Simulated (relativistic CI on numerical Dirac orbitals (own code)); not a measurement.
**Inner-shell lines of Rg CIII**

Method of calculation: Dirac-Coulomb-Breit CI, KLI orbitals optimised for each configuration, a model potential for QED, unscaled Slater integrals (own radial code, finite nucleus).

Configuration list: 1s2.2s2.2p5, 1s.2s2.2p6, 1s.2s2.2p5.3p, 1s2.2s.2p6, 1s.2s.2p6.3p. Levels of other configurations are missing.

The table holds the strongest lines. The upper levels have an inner-shell vacancy. Auger decay, open to those above the ionisation limit, is not computed, and radiative decays to configurations outside the model are missing too. Absolute energies can be off by a few tenths of a per cent, so close lines can change order. LS names give the leading component, which can be well under half, for lower levels too. Brackets number the levels in order of energy.

```
  E (eV)                      Upper                    Lower   A (s⁻¹)  gA (s⁻¹)
150028.8      1s.2s2.2p6 2S_1/2 [4]  1s2.2s2.2p5 2P°_1/2 [2]  9.59e+16  1.92e+17
160511.2      1s.2s2.2p6 2S_1/2 [4]  1s2.2s2.2p5 2P°_3/2 [1]  1.37e+17  2.75e+17
179012.9   1s.2s2.2p5.3p 2D_5/2 [5]  1s2.2s2.2p5 2P°_3/2 [1]  1.14e+16  6.86e+16
179041.1   1s.2s2.2p5.3p 4P_3/2 [6]  1s2.2s2.2p5 2P°_3/2 [1]  8.71e+15  3.48e+16
179042.1  1s.2s.2p6.3p 4P°_3/2 [19]    1s2.2s.2p6 2S_1/2 [3]  1.12e+16  4.49e+16
179087.7   1s.2s2.2p5.3p 2P_1/2 [7]  1s2.2s2.2p5 2P°_3/2 [1]  1.16e+16  2.33e+16
179358.5  1s.2s2.2p5.3p 4D_3/2 [16]  1s2.2s2.2p5 2P°_1/2 [2]  1.15e+16  4.61e+16
179512.5  1s.2s.2p6.3p 2P°_1/2 [21]    1s2.2s.2p6 2S_1/2 [3]  8.25e+15  1.65e+16
179675.3  1s.2s2.2p5.3p 4D_1/2 [18]  1s2.2s2.2p5 2P°_1/2 [2]  1.02e+16  2.05e+16
182118.3  1s.2s2.2p5.3p 2P_3/2 [10]  1s2.2s2.2p5 2P°_3/2 [1]  1.34e+16  5.35e+16
182130.3  1s.2s2.2p5.3p 4P_5/2 [11]  1s2.2s2.2p5 2P°_3/2 [1]  1.01e+16  6.09e+16
182154.8  1s.2s2.2p5.3p 2P_1/2 [12]  1s2.2s2.2p5 2P°_3/2 [1]  2.12e+16  4.24e+16
182164.5  1s.2s.2p6.3p 2P°_3/2 [27]    1s2.2s.2p6 2S_1/2 [3]  1.62e+16  6.46e+16
182178.5  1s.2s.2p6.3p 2P°_1/2 [28]    1s2.2s.2p6 2S_1/2 [3]  2.62e+16  5.23e+16
182185.8  1s.2s2.2p5.3p 2D_5/2 [13]  1s2.2s2.2p5 2P°_3/2 [1]  1.58e+16  9.46e+16
182200.7  1s.2s2.2p5.3p 2P_3/2 [14]  1s2.2s2.2p5 2P°_3/2 [1]  1.27e+16  5.07e+16
182491.9  1s.2s2.2p5.3p 2D_3/2 [23]  1s2.2s2.2p5 2P°_1/2 [2]  1.53e+16  6.14e+16
182501.8  1s.2s2.2p5.3p 2P_1/2 [24]  1s2.2s2.2p5 2P°_1/2 [2]  2.61e+16  5.22e+16
182607.4  1s.2s.2p6.3p 2P°_3/2 [29]    1s2.2s.2p6 2S_1/2 [3]  9.95e+15  3.98e+16
182751.5  1s.2s2.2p5.3p 2D_3/2 [25]  1s2.2s2.2p5 2P°_1/2 [2]  1.07e+16  4.30e+16
```

The run behind this took 0.15 s of wall time on one thread (processor not recorded).
